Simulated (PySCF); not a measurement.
PySCF input (TPSSh/def2-TZVPD):

```python
from pyscf import gto, scf, dft

mol = gto.M(
    atom='''
    O     0.70867921    1.19788688   -0.85888231
    Si   -0.00000000   -0.00000000   -0.00000000
    O    -1.03597834    0.72490860    1.03734971
    O    -0.67921799   -1.01192317   -1.09064772
    O     1.00651712   -0.91087231    0.91218032
    H     0.91158856    2.01234190   -0.39203975
    H    -1.32766227    0.21337867    1.79610446
    H    -1.07502722   -0.61543578   -1.87076563
    H     1.49110092   -1.61028478    0.46670092
    ''',
    basis='def2-tzvpd',
    charge=0,
    spin=0,
    verbose=4,
)

mf = dft.RKS(mol, xc='tpssh').density_fit(auxbasis='def2-universal-jkfit')
mf.grids.level = 3
mf.conv_tol = 1e-9
mf.max_cycle = 100
mf.max_memory = 1500
mf.kernel()
if not mf.converged:
    mf = mf.newton()
    mf.kernel(mf.make_rdm1())
mf.analyze()
```

Output:

```
PySCF version 2.14.0

[INPUT] verbose = 4
[INPUT] num. atoms = 9
[INPUT] num. electrons = 50
[INPUT] charge = 0
[INPUT] spin (= nelec alpha-beta = 2S) = 0
[INPUT] symmetry False subgroup None
[INPUT] Mole.unit = angstrom
[INPUT] Symbol           X                Y                Z      unit          X                Y                Z       unit  Magmom
[INPUT]  1 O      0.708679210000   1.197886880000  -0.858882310000 AA    1.339209617073   2.263678131410  -1.623052339134 Bohr   0.0
[INPUT]  2 Si     0.000000000000   0.000000000000   0.000000000000 AA    0.000000000000   0.000000000000   0.000000000000 Bohr   0.0
[INPUT]  3 O     -1.035978340000   0.724908600000   1.037349710000 AA   -1.957715333582   1.369878719342   1.960306847297 Bohr   0.0
[INPUT]  4 O     -0.679217990000  -1.011923170000  -1.090647720000 AA   -1.283535979978  -1.912257650402  -2.061025489181 Bohr   0.0
[INPUT]  5 O      1.006517120000  -0.910872310000   0.912180320000 AA    1.902041696486  -1.721299200350   1.723770981018 Bohr   0.0
[INPUT]  6 H      0.911588560000   2.012341900000  -0.392039750000 AA    1.722652716687   3.802775059987  -0.740847757443 Bohr   0.0
[INPUT]  7 H     -1.327662270000   0.213378670000   1.796104460000 AA   -2.508918076218   0.403227247124   3.394145520510 Bohr   0.0
[INPUT]  8 H     -1.075027220000  -0.615435780000  -1.870765630000 AA   -2.031507022253  -1.163005071458  -3.535234683949 Bohr   0.0
[INPUT]  9 H      1.491100920000  -1.610284780000   0.466700920000 AA    2.817772362887  -3.042997216756   0.881936920883 Bohr   0.0

nuclear repulsion = 269.15297595078
number of shells = 91
number of NR pGTOs = 333
number of NR cGTOs = 239
basis = def2-tzvpd
ecp = {}

******** <class 'pyscf.df.df_jk.DFRKS'> ********
method = DFRKS
initial guess = minao
damping factor = 0
level_shift factor = 0
DIIS = <class 'pyscf.scf.diis.CDIIS'>
diis_start_cycle = 1
diis_space = 8
diis_damp = 0
SCF conv_tol = 1e-09
SCF conv_tol_grad = None
SCF max_cycles = 100
direct_scf = False
XC library pyscf.dft.libxc version 7.1.2
    S. Lehtola, C. Steigemann, M. J. T. Oliveira, and M. A. L. Marques,  SoftwareX 7, 1–5 (2018)
XC functionals = tpssh
    V. N. Staroverov, G. E. Scuseria, J. Tao, and J. P. Perdew,  J. Chem. Phys. 119, 12129 (2003)
radial grids:
    Treutler-Ahlrichs [JCP 102, 346 (1995); DOI:10.1063/1.469408] (M4) radial grids

becke partition: Becke, JCP 88, 2547 (1988); DOI:10.1063/1.454033
pruning grids: <function nwchem_prune>
grids dens level: 3
symmetrized grids: False
atomic radii adjust function: <function treutler_atomic_radii_adjust>
small_rho_cutoff = 0
Set gradient conv threshold to 3.16228e-05
Initial guess from minao.
tot grids = 114744
******** <class 'pyscf.df.df.DF'> ********
auxbasis = def2-universal-jkfit
init E= -593.675203926883
  HOMO = -0.436740076245954  LUMO = -0.0663139157678856  gap/eV = 10.07981
[...]
cycle= 8 E= -593.168686256426  delta_E= -1.55e-10  |g|= 8.48e-06  |ddm|= 6.14e-05
  HOMO = -0.301702849662441  LUMO = -0.0234699627883619  gap/eV = 7.57110
Extra cycle  E= -593.16868625642  delta_E= 6.59e-12  |g|= 1.09e-05  |ddm|= 1.49e-05
converged SCF energy = -593.16868625642
**** SCF Summaries ****
Total Energy =                        -593.168686256419733
Nuclear Repulsion Energy =             269.152975950779819
One-electron Energy =                -1355.297095270879936
Two-electron Energy =                  492.975433063680384
Two-electron Coulomb Energy =          550.036014555446741
DFT Exchange-Correlation Energy =      -57.060581491766385
HOMO-LUMO gap [eV] =                     7.571102488189545
**** MO energy ****
MO #1   energy= -66.0283911288436  occ= 2
MO #2   energy= -19.0583303258405  occ= 2
MO #3   energy= -19.0583275562415  occ= 2
MO #4   energy= -19.0583249332541  occ= 2
MO #5   energy= -19.0583148089352  occ= 2
MO #6   energy= -5.25100250941511  occ= 2
MO #7   energy= -3.59892315339317  occ= 2
MO #8   energy= -3.59878468254369  occ= 2
MO #9   energy= -3.59878442151017  occ= 2
MO #10  energy= -1.01657869314626  occ= 2
MO #11  energy= -0.980571991485179 occ= 2
MO #12  energy= -0.980568895749413 occ= 2
MO #13  energy= -0.975694952416633 occ= 2
MO #14  energy= -0.568236481278547 occ= 2
MO #15  energy= -0.509578879939149 occ= 2
MO #16  energy= -0.509575903187333 occ= 2
MO #17  energy= -0.500818897734479 occ= 2
MO #18  energy= -0.381054008774031 occ= 2
MO #19  energy= -0.360116326844031 occ= 2
MO #20  energy= -0.355418827844127 occ= 2
MO #21  energy= -0.35541600148657  occ= 2
MO #22  energy= -0.3335691977769   occ= 2
MO #23  energy= -0.330925379008992 occ= 2
MO #24  energy= -0.301705057075302 occ= 2
MO #25  energy= -0.301702849662441 occ= 2
MO #26  energy= -0.0234699627883619 occ= 0
MO #27  energy= 0.0181876032845667 occ= 0
MO #28  energy= 0.0181884220093215 occ= 0
MO #29  energy= 0.0194657168909843 occ= 0
MO #30  energy= 0.0692820307395157 occ= 0
MO #31  energy= 0.0715355492360217 occ= 0
MO #32  energy= 0.0715361116431181 occ= 0
MO #33  energy= 0.0778085232349351 occ= 0
MO #34  energy= 0.0803161644224616 occ= 0
MO #35  energy= 0.0972639699077436 occ= 0
MO #36  energy= 0.117855103128617  occ= 0
MO #37  energy= 0.120833973908614  occ= 0
MO #38  energy= 0.120834403841542  occ= 0
MO #39  energy= 0.123881898735602  occ= 0
MO #40  energy= 0.13107100806455   occ= 0
MO #41  energy= 0.131073023148565  occ= 0
MO #42  energy= 0.148152544986328  occ= 0
MO #43  energy= 0.154094834108597  occ= 0
MO #44  energy= 0.154095273620665  occ= 0
MO #45  energy= 0.171159082693334  occ= 0
MO #46  energy= 0.191886008076624  occ= 0
MO #47  energy= 0.204854350842004  occ= 0
MO #48  energy= 0.216032696249284  occ= 0
MO #49  energy= 0.216033397061445  occ= 0
MO #50  energy= 0.231453998122919  occ= 0
MO #51  energy= 0.244790375376398  occ= 0
MO #52  energy= 0.263857308651584  occ= 0
MO #53  energy= 0.263859180107588  occ= 0
MO #54  energy= 0.268106175968525  occ= 0
MO #55  energy= 0.272869832999071  occ= 0
MO #56  energy= 0.2857563946503    occ= 0
MO #57  energy= 0.285773016961054  occ= 0
MO #58  energy= 0.285774009160554  occ= 0
MO #59  energy= 0.292954425380696  occ= 0
MO #60  energy= 0.315256882131215  occ= 0
MO #61  energy= 0.322999197232595  occ= 0
MO #62  energy= 0.322999629178032  occ= 0
MO #63  energy= 0.323166103520888  occ= 0
MO #64  energy= 0.349530084452518  occ= 0
MO #65  energy= 0.357150289298963  occ= 0
MO #66  energy= 0.363873988966061  occ= 0
MO #67  energy= 0.363875213668413  occ= 0
MO #68  energy= 0.395153737411428  occ= 0
MO #69  energy= 0.395155109538593  occ= 0
MO #70  energy= 0.396454183255141  occ= 0
MO #71  energy= 0.397897285163858  occ= 0
MO #72  energy= 0.403196428299651  occ= 0
MO #73  energy= 0.420155261570031  occ= 0
MO #74  energy= 0.4549455536475    occ= 0
MO #75  energy= 0.473342513255255  occ= 0
MO #76  energy= 0.473345024601344  occ= 0
MO #77  energy= 0.525138882317506  occ= 0
MO #78  energy= 0.525139990997318  occ= 0
MO #79  energy= 0.555280806179288  occ= 0
MO #80  energy= 0.570943405157379  occ= 0
MO #81  energy= 0.574505666700059  occ= 0
MO #82  energy= 0.589088002704578  occ= 0
MO #83  energy= 0.589090040361444  occ= 0
MO #84  energy= 0.603470858639322  occ= 0
MO #85  energy= 0.615166117791647  occ= 0
MO #86  energy= 0.627546711425526  occ= 0
MO #87  energy= 0.647122913522777  occ= 0
MO #88  energy= 0.65511872581863   occ= 0
MO #89  energy= 0.655120181057243  occ= 0
MO #90  energy= 0.669453424059031  occ= 0
MO #91  energy= 0.669456038154376  occ= 0
MO #92  energy= 0.706204360315245  occ= 0
MO #93  energy= 0.728215893095532  occ= 0
MO #94  energy= 0.740988916832328  occ= 0
MO #95  energy= 0.740992768419742  occ= 0
MO #96  energy= 0.754869992969368  occ= 0
MO #97  energy= 0.754871399272626  occ= 0
MO #98  energy= 0.762252600279898  occ= 0
MO #99  energy= 0.787409182016551  occ= 0
MO #100 energy= 0.817317101664176  occ= 0
MO #101 energy= 0.863355279655345  occ= 0
MO #102 energy= 0.890605836870924  occ= 0
MO #103 energy= 0.890607728938176  occ= 0
MO #104 energy= 0.896370069252015  occ= 0
MO #105 energy= 0.90112968774694   occ= 0
MO #106 energy= 0.927385332201043  occ= 0
MO #107 energy= 0.927386465366735  occ= 0
[...]
```
